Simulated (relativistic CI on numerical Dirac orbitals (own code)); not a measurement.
## Mt CII: computed level list

Computed by Dirac-Coulomb-Breit CI, KLI orbitals optimised for each configuration, a model potential for QED, unscaled Slater integrals (own radial code, finite nucleus).

Configurations in the expansion (outside the closed core 1s2): 2s2 2p4, 2s 2p5, 2p6, 2s2 2p3 3s, 2s2 2p3 3p, 2s2 2p3 3d, 2p5 3s, 2p5 3p, 2s 2p4 3s, 2p5 3d, 2s 2p4 3p, 2s2 2p3 4s, 2s2 2p3 4p, 2s2 2p2 3s2, 2s 2p4 3d, 2s2 2p3 4d. Levels of other configurations are missing.

| No. | Configuration | Term | J | E (eV) | % | Next component (%) | Lifetime (s) |
| --- | --- | --- | --- | --- | --- | --- | --- |
| 41 | 2p3(2D°) 3p | 3P | 2 | 27824.8 | 47 | 22 1D | 2.61e-14 |
| 42 | 2p3(2P°) 3p | 3P | 0 | 27938.2 | 65 | 33 1S | 2.62e-14 |
| 43 | 2s 2p4(3P)<4P> 3s | 5P | 3 | 28135.0 | 67 | 32 3D | 1.83e-15 |
| 44 | 2s 2p4(3P)<4P> 3s | 3P | 2 | 28195.0 | 56 | 20 3D | 4.76e-16 |
| 45 | 2s 2p4(1S)<2S> 3s | 3S | 1 | 28332.0 | 49 | 20 3P | 5.59e-16 |
| 46 | 2s 2p4(3P)<2P> 3s | 1P | 1 | 28348.3 | 35 | 24 3D | 3.71e-16 |
| 47 | 2s 2p4(3P)<4P> 3p | 3D° | 3 | 28366.5 | 41 | 22 5D° | 2.84e-16 |
| 48 | 2s 2p4(3P)<2P> 3s | 3P | 2 | 28373.6 | 54 | 17 1D | 7.43e-16 |
| 49 | 2s 2p4(3P)<4P> 3p | 5P° | 2 | 28374.2 | 28 | 26 3P° | 6.48e-16 |
| 50 | 2p3(2P°) 4p | 3D | 3 | 28376.9 | 51 | 23 5P | 5.36e-15 |
| 51 | 2p3(4S°) 4p | 3P | 1 | 28391.0 | 25 | 22 1P | 1.63e-15 |
| 52 | 2p3(2D°) 4p | 3P | 0 | 28395.3 | 38 | 28 2s 2p4 3s 1S | 1.70e-15 |
| 53 | 2p3(2P°) 4p | 3P | 2 | 28401.9 | 42 | 20 1D | 2.03e-15 |
| 54 | 2s 2p4(1S)<2S> 3s | 1S | 0 | 28443.0 | 38 | 28 2s2 2p3 4p 3P | 8.15e-16 |
| 55 | 2p3(2P°) 4d | 3D° | 2 | 28447.5 | 33 | 28 3F° | 8.82e-16 |
| 56 | 2p3(2P°) 4d | 3F° | 3 | 28451.8 | 27 | 24 1F° | 1.57e-15 |
| 57 | 2p3(2P°) 4d | 3D° | 1 | 28454.3 | 37 | 27 3P° | 6.12e-16 |
| 58 | 2p3(2P°) 4d | 3P° | 0 | 28460.8 | 66 | 23 5D° | 1.47e-15 |
| 59 | 2s 2p4(1S)<2S> 3p | 3P° | 1 | 28563.2 | 50 | 24 1P° | 2.68e-16 |
| 60 | 2s 2p4(3P)<2P> 3p | 3P° | 1 | 28569.0 | 33 | 21 3D° | 2.31e-16 |
| 61 | 2s 2p4(3P)<2P> 3p | 3D° | 2 | 28569.2 | 31 | 25 3F° | 3.34e-16 |
| 62 | 2s 2p4(1S)<2S> 3p | 3P° | 0 | 28570.8 | 77 | 19 5D° | 1.56e-15 |
| 63 | 2p3(2P°) 4d | 3F° | 4 | 28684.3 | 52 | 23 5D° | 1.33e-15 |
| 64 | 2p3(4S°) 4d | 3D° | 2 | 28691.5 | 34 | 28 3P° | 3.99e-16 |
| 65 | 2p3(2P°) 4d | 3D° | 3 | 28699.1 | 49 | 20 1F° | 2.13e-16 |
| 66 | 2p3(2P°) 4d | 1P° | 1 | 28709.4 | 31 | 30 3D° | 2.85e-16 |
| 67 | 2p3(4S°) 3p | 5P | 3 | 30483.2 | 55 | 22 3F | 7.85e-15 |
| 68 | 2p3(4S°) 3p | 3P | 0 | 30485.2 | 100 |  | 7.61e-15 |
| 69 | 2p3(4S°) 3p | 3P | 2 | 30486.8 | 40 | 31 3D | 7.94e-15 |
| 70 | 2p3(2D°) 3p | 3F | 4 | 30494.5 | 100 |  | 7.87e-15 |

Energies count from the lowest computed level; ° marks odd parity; lifetimes are radiative, by E1, M1, E2, M2 decay to levels of this space only. Percentages are summed over parent terms; the parents shown are those of the largest component, closed shells are left out there, and <> holds an intermediate term.

The mean weight of the leading LS term, summed over parents, in these 30 levels is 48 %, and that of the leading jj configuration (from the same eigenvectors) 94 %, so jj coupling describes them better and the LS labels are nominal.

At this charge energies of transitions that change n are usually good to better than 1 %, and those within a shell (Δn = 0) to a few per cent.

LS names give the leading component of a level, which can be under half, so a name can repeat, a term be missing and a line seem to break the LS rules.

Timing: the calculation behind this needed 0.68 s on one thread (processor not recorded).
